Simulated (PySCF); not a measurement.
Match the calculated data to a structure.

All candidates are C5H11NSi2.

- 13C NMR: chemical shifts (computed TMS as zero) by class: 143.0 (1 C), 124.3 (1 C), 121.4 (1 C), 15.4 (1 C), 14.2 (1 C) ppm [GIAO PBE0/pcSseg-1]
- 1H NMR: chemical shifts (computed TMS as zero) by class: 6.17 (1 H), 5.66 (1 H), 3.96 (2 H), 3.45 (3 H), 2.93 (2 H), 2.06 (2 H) ppm [GIAO PBE0/pcSseg-1]
- Rotational structure: rotational constants A, B, C: 3.529, 0.552, 0.527 GHz [GFN2-xTB]
- NMR, other nuclei: isotropic shieldings of nuclei other than C and H, by class: -29 (1 N), 428 (1 Si), 469 (1 Si) ppm [GIAO PBE0/pcSseg-1]
- Dipole: 3.77 D [PBE0/pcSseg-1]

Electronic properties: PySCF, gas phase, density fitting. Levels stand in brackets. Geometry: GFN2-xTB, one conformer, isolated molecule. NMR classes are plain means over equivalent atoms (diastereotopic ones count apart unless rotation or inversion swaps them), as if these changed places fast.

Question: Which candidate is it?
A. `N#C[C@H]1C[Si@H](C[SiH3])C1`
B. `C=C[SiH2]N([SiH3])C1=CC1`
C. `[SiH3]Cc1ccn([SiH3])c1`
D. `CC[Si@@H]1C[SiH2][C@@H]1C#N`
E. `N#CC/C=C\C[SiH2][SiH3]`

Answer: E. It is `N#CC/C=C\C[SiH2][SiH3]`. Numbering: `[N:1]#[C:2][CH2:3]/[CH:4]=[CH:5]\[CH2:6][SiH2:7][SiH3:8]`. Its formula, C5H11NSi2, gives 3 degrees of unsaturation: 0 rings and 3 π bonds in the structure found. 5 carbons fall into 5 classes; from least to most shielded: alkene CH carbon [C5] (143.0 ppm), alkene CH carbon [C4] (124.3 ppm), nitrile carbon [C2] (121.4 ppm), sp3 carbon next to a nitrile [C3] (15.4 ppm), sp3 carbon bound to silicon [C6] (14.2 ppm). Hydrogen classes from least to most shielded: 1 H on an alkene CH carbon, C5 (6.17 ppm), 1 H on an alkene CH carbon, C4 (5.66 ppm), 2 H on an SiH2 silicon, Si7 (3.96 ppm), 3 H on an SiH3 silicon, Si8 (3.45 ppm), 2 H on an sp3 carbon next to a nitrile, C3 (2.93 ppm), 2 H on an sp3 carbon bound to silicon, C6 (2.06 ppm, a mean of values up to 0.7 ppm apart in this geometry). The other shieldings belong to: -29 ppm, nitrile nitrogen [N1]; 428 ppm, SiH2 silicon [Si7]; 469 ppm, SiH3 silicon [Si8]. The optimised geometry has point group C1 and is an asymmetric top.

The others, at the same levels:
- `C=C[SiH2]N([SiH3])C1=CC1` fails: its computed 13C shifts are 144.3 (1 C), 142.4 (1 C), 133.0 (1 C), 74.1 (1 C), 13.2 (1 C) ppm, 1H shifts are 6.61 (1 H), 6.26 (1 H), 6.06 (1 H), 5.37 (1 H), 5.20 (2 H), 4.83 (3 H), 1.52 (2 H) ppm and rotational constant A is 1.581 GHz (against 3.529 GHz).
- `N#C[C@H]1C[Si@H](C[SiH3])C1` fails: it has 4 carbon classes against 5; its computed 13C shifts are 129.8 (1 C), 21.7 (2 C), 18.2 (1 C), -6.1 (1 C) ppm, 1H shifts are 5.23 (1 H), 3.97 (3 H), 3.04 (1 H), 1.87 (2 H), 1.87 (2 H), 0.09 (2 H) ppm and rotational constant A is 4.420 GHz (against 3.529 GHz).
- `CC[Si@@H]1C[SiH2][C@@H]1C#N` fails: its computed 13C shifts are 124.3 (1 C), 9.5 (1 C), 8.5 (1 C), -1.0 (1 C), -5.2 (1 C) ppm, 1H shifts are 5.22 (1 H), 5.06 (1 H), 4.95 (1 H), 1.85 (1 H), 1.55 (3 H), 1.33 (1 H), 0.93 (1 H), 0.69 (1 H), 0.59 (1 H) ppm and rotational constant A is 1.510 GHz (against 3.529 GHz).
- `[SiH3]Cc1ccn([SiH3])c1` fails: its computed 13C shifts are 130.4 (1 C), 128.9 (1 C), 124.8 (1 C), 119.5 (1 C), 10.9 (1 C) ppm, 1H shifts are 6.63 (1 H), 6.45 (1 H), 6.40 (1 H), 5.05 (3 H), 3.90 (3 H), 2.24 (2 H) ppm and rotational constant A is 3.712 GHz (against 3.529 GHz).

Each candidate is one conformer, not necessarily the lowest. Dipoles, sizes and rotational constants follow the conformer. The torsions of the flexible species, by atom-mapped SMILES:
- `[N:1]#[C:2][CH2:3]/[CH:4]=[CH:5]\[CH2:6][SiH2:7][SiH3:8]`: C2–C3–C4–C5 -85°, C4–C5–C6–Si7 -91°, C5–C6–Si7–Si8 -55°
- `[CH2:1]=[CH:2][SiH2:3][N:4]([SiH3:5])[C:6]1=[CH:7][CH2:8]1`: C1–C2–Si3–N4 -4°, C2–Si3–N4–Si5 91°, Si3–N4–C6–C7 172°
- `[N:1]#[C:2][C@H:3]1[CH2:4][Si@H:5]([CH2:6][SiH3:7])[CH2:8]1`: C4–Si5–C6–Si7 70°
- `[CH3:1][CH2:2][Si@@H:3]1[CH2:4][SiH2:5][C@@H:6]1[C:7]#[N:8]`: C1–C2–Si3–C4 46°
- `[SiH3:1][CH2:2][c:3]1[cH:4][cH:5][n:6]([SiH3:7])[cH:8]1`: Si1–C2–C3–C4 -83°

Time and hardware: 5 timed runs behind this (PBE0/pcSseg-1 NMR shielding; inputs of 19 atoms) took 21 s to 2 min of wall time each (median 42 s), on one thread of various AMD EPYC, Arm Neoverse and Intel Xeon processors. The hosts were shared, so the times are rough.
